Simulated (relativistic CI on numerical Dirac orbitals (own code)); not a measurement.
# One change at a time: Cn⁷⁷⁺

Base calculation: Dirac-Coulomb-Breit CI, orbitals from a KLI potential per configuration, a model potential for QED, unscaled Slater integrals.

Configurations in the expansion (outside the closed core [Ar] 3d10): 4s2 4p5, 4s2 4p4 4d, 4s 4p6, 4s2 4p4 4f, 4s 4p5 4d, 4s 4p5 4f, 4s2 4p3 4d 4f, 4s 4p4 4d2, 4p6 4d, 4p6 4f, 4p5 4d2, 4p4 4d3, 4p4 4d2 4f. Double excitations out of closed p, d and f shells are left out; levels of such configurations are missing from the list, as are those of other unlisted configurations, and high levels can miss mixing partners.

The lowest level and the first level of each name with at least 55 % of one term (blank where a level has no safe partner in the second run):

```tsv
Level	Base (eV)	Shift (eV)
4s2 4p5 2P°_3/2	0.00	0.00
4s2 4p4 4d 4F_9/2	460.58	+1.35
4s2 4p4 4d 2P_1/2	469.42	+0.66
4s2 4p4 4d 2D_5/2	484.58	-0.93
4s2 4p4 4f 4D°_1/2	813.19	+0.51
4s2 4p4 4f 4G°_11/2	864.68	+0.37
4s2 4p4 4f 2F°_7/2	874.53	-0.63
4s2 4p5 2P°_1/2	937.01	+0.16
4s 4p6 2S_1/2	1160.64	+2.96
4s2 4p4 4d 4D_1/2	1218.33	+2.97
```

At this charge energies of transitions that change n are usually good to better than 1 %, and those within a shell (Δn = 0) to a few per cent.

Task: One thing was changed in a second run, which moved the levels as shown. Which?
A. configuration mixing switched off
B. valence Slater integrals scaled by 0.9
C. QED terms removed
D. one mean potential for all configurations
E. Breit term removed

Result: B. Valence Slater integrals scaled by 0.9. Scaling acts on the splittings between terms and on the mixing, and leaves the fine structure of pure LS terms nearly alone; in jj coupling it moves the levels of one term differently.

LS names give the leading component of a level, which can be under half, so a name can repeat, a term be missing and a line seem to break the LS rules.

Run times: two timed runs behind this took 1.1 s of wall time each, on one thread of Intel Xeon 6975P-C (Granite Rapids). The hosts were shared with other jobs.
